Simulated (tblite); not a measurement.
Species: C5H7O2 (doublet state).
SMILES with atom numbers: `[CH2:1]=[C:2]([CH:3]=[O:4])[CH2:5][CH2:6][O:7]` (hydrogens: H8, H9 on C1; H10 on C3; H11, H12 on C5; H13, H14 on C6)

Structure used (GFN2-xTB), in Å, numbered top down from 1:
```xyz
14
C5H7O2 angstrom
C      0.6819    1.8623    0.2421
C      0.5295    0.5498    0.0462
C      1.3994   -0.3806    0.7772
O      1.2494   -1.5776    0.8373
C     -0.4988   -0.0440   -0.8608
C     -1.3490   -1.1462   -0.1681
O     -2.1451   -1.8323   -0.9286
H      1.4363    2.2520    0.9054
H      0.0534    2.5861   -0.2483
H      2.2335    0.1056    1.3147
H     -0.0101   -0.5057   -1.7231
H     -1.1729    0.7294   -1.2331
H     -1.8387   -0.7487    0.7539
H     -0.5694   -1.8504    0.2630
```

Computed values, GFN2-xTB/tblite, gas phase, harmonic and unscaled. The method is semi-empirical: single wavenumbers can be off by several per cent or more. One conformer, not necessarily the lowest. Open shells enter through the occupations alone, without spin polarisation, and single modes of such species can be off by tens of per cent.

Harmonic wavenumbers (cm⁻¹): 84.9, 125.1, 165.4, 217.4, 307.1, 359.9, 439.0, 470.6, 637.5, 644.2, 726.2, 881.2, 909.1, 923.5, 930.7, 949.6, 977.5, 1086.6, 1116.3, 1224.7, 1249.7, 1281.6, 1302.4, 1328.1, 1342.8, 1407.5, 1443.5, 1650.8, 1724.5, 2423.1, 2655.7, 2793.4, 2967.8, 2989.2, 3101.6, 3134.4.

A = 4076, B = 1951, C = 1392 MHz; mass 99.045 u (most abundant isotopes); point group C1, symmetry number 1; spin multiplicity 2.

Zero-point energy?

½Σν̃ = 22986 cm⁻¹ = 274.98 kJ/mol.

Give the ideal-gas entropy at 200 K and 1 bar in the rigid-rotor, harmonic-oscillator model (classical rotation).

Translation 157.87, rotation 111.19, vibration 44.99, spin (R ln 2) 5.76: S = 319.8 J/(mol K).

And Cp and H(200 K) − H(0)?

Cp = 89.64 J/(mol K), of which vibrations give 56.38 (their classical limit is 36 R = 299.3); H(200 K) − H(0) = 11.98 kJ/mol without the zero-point energy, 5.32 from vibrations.

What must be added to the electronic energy to get the Gibbs energy at 200 K and 1 bar?

ZPE + [H(200 K) − H(0)] − T·S = 274.98 + 11.98 − 63.96 = 223.00 kJ/mol.

Blend soft modes into free rotors: weight 1/[1 + (100 cm⁻¹/ν̃)⁴] for the oscillator and the rest for a rotor with moment μB/(μ + B), μ = h/(8π²ν), B = 10⁻⁴⁴ kg m². What vibrational entropy results?

44.15 J/(mol K) in place of 44.99, which changes −T·S at 200 K by +0.17 kJ/mol.

Hindered rotation and anharmonicity are outside this model. Other conformers, if any are populated, would add a mixing term that is left out. The structure is chiral; the term R ln 2 for an equal mix with its mirror image is left out.

Timing: the GFN2-xTB harmonic vibrations run behind this (14 atoms in its input) took 0.25 s of wall time on one thread of Arm Neoverse V2. The host was shared, so the time is rough.
